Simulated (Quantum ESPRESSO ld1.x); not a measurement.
The mean radii <r> (bohr) of the occupied orbitals of an atom or ion are listed with their occupations. Calculated with ld1.x of Quantum ESPRESSO 7.5: Dirac Kohn-Sham, revPBE, spin-unpolarised, spherical densities, point nucleus.

| orbital | occ. | <r> |
|---|---|---|
| 1s1/2 | 2 | 0.01386 |
| 2s1/2 | 2 | 0.05731 |
| 2p1/2 | 2 | 0.04648 |
| 2p3/2 | 4 | 0.05651 |
| 3s1/2 | 2 | 0.1467 |
| 3p1/2 | 2 | 0.1377 |
| 3p3/2 | 4 | 0.1544 |
| 3d3/2 | 4 | 0.1328 |
| 3d5/2 | 6 | 0.1378 |
| 4s1/2 | 2 | 0.2893 |

Name the element and its charge. Open shells, if any, fill j = l - 1/2 first.

Answer. Z = 91, protactinium, charge +61: Pa61+ in [Ar] 3d10 4s2. The 1s radius gives Z: for a bare nucleus <r> = (2 gamma + 1)/(2Z) with gamma = sqrt(1 - (Z/c)^2), 0.01371 bohr for Z = 91, and screening makes it slightly larger (0.01386 here). The occupations add up to 30, and the charge is Z minus that.

The calculation behind this took 1.6 s of wall time on one thread (processor not recorded).
